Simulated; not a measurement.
The same substitution along the group V, Nb, Ta.

Program: an electronic-structure code. Geometries: PBE0-D4/def2-TZVP. ΔE: electronic, gas phase. CCSD(T)/CBS adds triple-zeta CCSD(T) − MP2 to the extrapolated MP2 energy (def2 sets, frozen cores). Functionals use def2-TZVPP. Elements past krypton have def2 core potentials. For Nb, Ta, V outer-core shells are correlated without core-valence functions, which leaves a few kJ/mol of doubt a bond. Scalar relativity is left out up to krypton. Each species was taken in one conformer, which may not be the lowest.

| reaction | CCSD(T)/CBS(def2) (kJ/mol) |
| --- | --- |
| `C[N]=[V]([F])([F])[F]` + `OB([SiH3])Cl` → `COB([SiH3])Cl` + `[NH]=[V]([F])([F])[F]` | ? |
| `C[N]=[Nb]([F])([F])[F]` + `OB([SiH3])Cl` → `COB([SiH3])Cl` + `[NH]=[Nb]([F])([F])[F]` | 45 |
| `C[N]=[Ta]([F])([F])[F]` + `OB([SiH3])Cl` → `COB([SiH3])Cl` + `[NH]=[Ta]([F])([F])[F]` | 37 |

Q: Fill in the missing values. (Estimate.)

A: the program gave: `C[N]=[V]([F])([F])[F]` + `OB([SiH3])Cl` → `COB([SiH3])Cl` + `[NH]=[V]([F])([F])[F]`: +64.4 kJ/mol.

Largest T1 diagnostic: 0.029, for `[NH]=[V]([F])([F])[F]`, so its coupled-cluster energy is less sure.

Wall-clock times of runs on species here: CCSD(T)/def2-TZVPP single point (8 runs), 9.5 s to 10 min each. They ran on 2 to 8 threads of various Arm Neoverse and Intel Xeon processors (where recorded), plus one NVIDIA H100 GPU for one of the runs. Some shared hosts and GPUs; development build.
